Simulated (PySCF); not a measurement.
Radial density of Pu⁷⁵⁺ (plutonium, charge +75)

r2SCANh, [Ar] 3d1, 2D determinant. Computed with PySCF 2.14 in an uncontracted even-tempered set (17 s from 25 bohr⁻², ratio 2.5; 13 p from 33 bohr⁻², ratio 2.5; 7 d from 33 bohr⁻², ratio 2.5; 4 f from 110 bohr⁻², ratio 2.7; 3 g from 170 bohr⁻², ratio 2.7), with scalar relativity by spin-free X2C-1e.

```json
{"r (bohr)": "0.0108", "4πr²ρ (e/bohr)": "133.5", "4πr²(ρα − ρβ)": "0.0029"}
{"r (bohr)": "0.0181", "4πr²ρ (e/bohr)": "118.3", "4πr²(ρα − ρβ)": "0.0504"}
{"r (bohr)": "0.0304", "4πr²ρ (e/bohr)": "160.4", "4πr²(ρα − ρβ)": "0.4936"}
{"r (bohr)": "0.0512", "4πr²ρ (e/bohr)": "143.6", "4πr²(ρα − ρβ)": "2.9162"}
{"r (bohr)": "0.0861", "4πr²ρ (e/bohr)": "71.86", "4πr²(ρα − ρβ)": "8.0883"}
{"r (bohr)": "0.145", "4πr²ρ (e/bohr)": "75.28", "4πr²(ρα − ρβ)": "6.3025"}
{"r (bohr)": "0.244", "4πr²ρ (e/bohr)": "7.942", "4πr²(ρα − ρβ)": "0.5700"}
{"r (bohr)": "0.410", "4πr²ρ (e/bohr)": "0.02880", "4πr²(ρα − ρβ)": "0.0027"}
```

Densities and radii are taken from the X2C orbitals without a picture-change correction, which distorts them close to the nucleus.

Spin-orbit coupling, absent here, splits the open shell strongly.
